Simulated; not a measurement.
Results of a calculation; reference values are marked as such.
Ionisation of Cf3+, [Rn] 5f9, to Cf4+, [Rn] 5f8, under several functionals. Scalar-relativistic Kohn-Sham, spin-polarised, spherical densities, finite nucleus; open shells are filled with parallel spins first (spin-orbit coupling, left out, can overturn this in heavy ions); a radial shooting solver on a logarithmic mesh with Libxc functionals.

functional                                        E(Cf3+) (hartree)  Exc (hartree)  IE (eV)  -e(HOMO) (eV)  <r> HOMO (bohr)  IE error (eV)
LDA (Slater exchange, Perdew-Wang correlation)          -32895.5543      -513.3320   39.265         31.525            1.137         +1.565
exchange-only LDA                                       -32885.1501      -502.8438   37.253         29.594            1.143         -0.447
AM05                                                    -32896.4365      -514.2453   38.987         31.246            1.136         +1.287
r2SCAN                                                  -32915.4218      -529.3552   37.991         30.359            1.140         +0.291
LDA (Slater exchange, Perdew-Zunger correlation)        -32895.5639      -513.3415   39.315         31.569            1.136         +1.615
OLYP                                                    -32921.8249      -539.8042   39.086         31.324            1.133         +1.386
SCAN                                                    -32916.3411      -530.5786   38.455         30.859            1.136         +0.755
MS2 meta-GGA                                            -32910.9622      -526.9784   38.706         31.041            1.138         +1.006
PW91                                                    -32913.9376      -531.5355   38.953         31.230            1.137         +1.253
TASK exchange with Perdew-Wang LDA correlation          -32913.1802      -525.3541   37.376         29.701            1.129         -0.324

NIST Atomic Spectra Database: 37.7 eV (semi-empirical). Closest: r2SCAN. The Delta-SCF values span 2.06 eV, the total energies 36.67 hartree. The highest occupied level is 5f. Open shells are spherical and high-spin; term and fine-structure splittings are not resolved. Spin-orbit splitting is averaged out at the scalar-relativistic level.

Timing: 20 timed runs behind this took 0.39 to 0.47 s of wall time each (median 0.43 s), on one thread (processor not recorded).
